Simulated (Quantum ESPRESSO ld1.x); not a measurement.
Input (ld1.x (Quantum ESPRESSO 7.5)):

```
 &input
    atom='Po',
    iswitch=1,
    rel=1,
    lsd=1,
    dft='PW',
    config='[Hg]',
    verbosity='high',
    prefix='ld1',
    max_out_wfc=37,
    file_charge='ld1.rho',
 /
```

It prints:

```
     Program LD1 v.7.5 starts

     --------------------------- All-electron run ----------------------------

     scalar relativistic calculation

     atomic number is 84.00
     dft =PW   lsd =1 sic =0 latt =0  beta=0.20 tr2=1.0E-14
     Exchange-correlation= PW
                           (   1   4   0   0   0   0   0)
     mesh =2131 r(mesh) = 100.40211 a.u. xmin = -8.00 dx = 0.00800
     1 Ry =  13.60569312 eV, c = 137.03599908

     n l     nl                  e(Ry)          e(Ha)          e(eV)
     1 0     1S 1( 1.00)   -6854.472833731   -3427.236416865 -93259.8538956
     2 0     2S 1( 1.00)   -1239.683416098    -619.841708049 -16866.7521291
     2 1     2P 1( 3.00)   -1058.017167980    -529.008583990 -14395.0569064
     3 0     3S 1( 1.00)    -303.138976699    -151.569488350  -4124.4158906
     3 1     3P 1( 3.00)    -251.443702770    -125.721851385  -3421.0658576
     4 0     4S 1( 1.00)     -72.762534787     -36.381267393   -989.9847192
     4 1     4P 1( 3.00)     -55.828703940     -27.914351970   -759.5882133
     3 2     3D 1( 5.00)    -200.324026741    -100.162013371  -2725.5472330
     5 0     5S 1( 1.00)     -15.655943957      -7.827971979   -213.0099690
     5 1     5P 1( 3.00)     -10.808830156      -5.404415078   -147.0616261
     4 2     4D 1( 5.00)     -36.741760840     -18.370880420   -499.8971228
     6 0     6S 1( 1.00)      -3.996244042      -1.998122021    -54.3716701
     5 2     5D 1( 5.00)      -5.416409965      -2.708204982    -73.6940118
     4 3     4F 1( 7.00)     -15.773311278      -7.886655639   -214.6068328
     1 0     1S 2( 1.00)   -6854.472833731   -3427.236416865 -93259.8538956
     2 0     2S 2( 1.00)   -1239.683416098    -619.841708049 -16866.7521291
     2 1     2P 2( 3.00)   -1058.017167980    -529.008583990 -14395.0569064
     3 0     3S 2( 1.00)    -303.138976699    -151.569488350  -4124.4158906
     3 1     3P 2( 3.00)    -251.443702770    -125.721851385  -3421.0658576
     4 0     4S 2( 1.00)     -72.762534787     -36.381267393   -989.9847192
     4 1     4P 2( 3.00)     -55.828703940     -27.914351970   -759.5882133
     3 2     3D 2( 5.00)    -200.324026741    -100.162013371  -2725.5472330
     5 0     5S 2( 1.00)     -15.655943957      -7.827971979   -213.0099690
     5 1     5P 2( 3.00)     -10.808830156      -5.404415078   -147.0616261
     4 2     4D 2( 5.00)     -36.741760840     -18.370880420   -499.8971228
     6 0     6S 2( 1.00)      -3.996244042      -1.998122021    -54.3716701
     5 2     5D 2( 5.00)      -5.416409965      -2.708204982    -73.6940118
     4 3     4F 2( 7.00)     -15.773311278      -7.886655639   -214.6068328

     final scf error:  2.1E-15 reached in  26 iterations

     Etot =  -44355.569676 Ry,  -22177.784838 Ha, -603488.269302 eV
     Total magnetization:    0.00 Bohr mag.

     Ekin =   50505.308782 Ry,   25252.654391 Ha,  687159.732373 eV
     Encl = -110810.633592 Ry,  -55405.316796 Ha,-1507655.475412 eV
     Eh   =   16729.560026 Ry,    8364.780013 Ha,  227617.259790 eV
     Exc  =    -779.804892 Ry,    -389.902446 Ha,  -10609.786053 eV

     normalization and overlap integrals

     s(1S/1S) =  1.000000  <r> =   0.0155  <r2> =    0.0003  r(max) =   0.0095
     s(1S/2S) = -0.043258
     s(1S/3S) = -0.018970
     s(1S/4S) = -0.009489
     s(1S/5S) = -0.004474
     s(1S/6S) = -0.001851
     s(2S/2S) =  1.000000  <r> =   0.0654  <r2> =    0.0051  r(max) =   0.0553
     s(2S/3S) = -0.012309
     s(2S/4S) = -0.005861
     s(2S/5S) = -0.002733
     s(2S/6S) = -0.001129
     s(2P/2P) =  1.000000  <r> =   0.0597  <r2> =    0.0044  r(max) =   0.0464
     s(2P/3P) = -0.009504
     s(2P/4P) = -0.004297
     s(2P/5P) = -0.001878
     s(3S/3S) =  1.000000  <r> =   0.1688  <r2> =    0.0326  r(max) =   0.1565
     s(3S/4S) = -0.004307
     s(3S/5S) = -0.001936
     s(3S/6S) = -0.000794
     s(3P/3P) =  1.000000  <r> =   0.1712  <r2> =    0.0340  r(max) =   0.1565
     s(3P/4P) = -0.003588
     s(3P/5P) = -0.001512
     s(4S/4S) =  1.000000  <r> =   0.3702  <r2> =    0.1547  r(max) =   0.3483
     s(4S/5S) = -0.001383
     s(4S/6S) = -0.000556
     s(4P/4P) =  1.000000  <r> =   0.3957  <r2> =    0.1778  r(max) =   0.3713
     s(4P/5P) = -0.001100
     s(3D/3D) =  1.000000  <r> =   0.1552  <r2> =    0.0282  r(max) =   0.1271
     s(3D/4D) = -0.002631
     s(3D/5D) = -0.000914
     s(5S/5S) =  1.000000  <r> =   0.8079  <r2> =    0.7307  r(max) =   0.7506
     s(5S/6S) = -0.000342
     s(5P/5P) =  1.000000  <r> =   0.9187  <r2> =    0.9502  r(max) =   0.8396
     s(4D/4D) =  1.000000  <r> =   0.4145  <r2> =    0.1981  r(max) =   0.3743
     s(4D/5D) = -0.000734
     s(6S/6S) =  1.000000  <r> =   1.8784  <r2> =    3.9264  r(max) =   1.7249
     s(5D/5D) =  1.000000  <r> =   1.1570  <r2> =    1.5332  r(max) =   0.9932
     s(4F/4F) =  1.000000  <r> =   0.4289  <r2> =    0.2189  r(max) =   0.3346
     s(1S/1S) =  1.000000  <r> =   0.0155  <r2> =    0.0003  r(max) =   0.0095
     s(1S/2S) = -0.043258
     s(1S/3S) = -0.018970
     s(1S/4S) = -0.009489
     s(1S/5S) = -0.004474
     s(1S/6S) = -0.001851
     s(2S/2S) =  1.000000  <r> =   0.0654  <r2> =    0.0051  r(max) =   0.0553
     s(2S/3S) = -0.012309
     s(2S/4S) = -0.005861
     s(2S/5S) = -0.002733
     s(2S/6S) = -0.001129
     s(2P/2P) =  1.000000  <r> =   0.0597  <r2> =    0.0044  r(max) =   0.0464
     s(2P/3P) = -0.009504
     s(2P/4P) = -0.004297
     s(2P/5P) = -0.001878
     s(3S/3S) =  1.000000  <r> =   0.1688  <r2> =    0.0326  r(max) =   0.1565
     s(3S/4S) = -0.004307
     s(3S/5S) = -0.001936
     s(3S/6S) = -0.000794
     s(3P/3P) =  1.000000  <r> =   0.1712  <r2> =    0.0340  r(max) =   0.1565
     s(3P/4P) = -0.003588
     s(3P/5P) = -0.001512
     s(4S/4S) =  1.000000  <r> =   0.3702  <r2> =    0.1547  r(max) =   0.3483
     s(4S/5S) = -0.001383
     s(4S/6S) = -0.000556
     s(4P/4P) =  1.000000  <r> =   0.3957  <r2> =    0.1778  r(max) =   0.3713
     s(4P/5P) = -0.001100
     s(3D/3D) =  1.000000  <r> =   0.1552  <r2> =    0.0282  r(max) =   0.1271
     s(3D/4D) = -0.002631
     s(3D/5D) = -0.000914
     s(5S/5S) =  1.000000  <r> =   0.8079  <r2> =    0.7307  r(max) =   0.7506
     s(5S/6S) = -0.000342
     s(5P/5P) =  1.000000  <r> =   0.9187  <r2> =    0.9502  r(max) =   0.8396
     s(4D/4D) =  1.000000  <r> =   0.4145  <r2> =    0.1981  r(max) =   0.3743
     s(4D/5D) = -0.000734
     s(6S/6S) =  1.000000  <r> =   1.8784  <r2> =    3.9264  r(max) =   1.7249
     s(5D/5D) =  1.000000  <r> =   1.1570  <r2> =    1.5332  r(max) =   0.9932
     s(4F/4F) =  1.000000  <r> =   0.4289  <r2> =    0.2189  r(max) =   0.3346

     ------------------------ End of All-electron run ------------------------
```

Run on one thread of a shared host, so times are rough (Intel(R) Xeon(R) Processor @ 2.60GHz): 0.86 s of CPU time, 1.2 s wall, 26 iterations on 2131 mesh points.
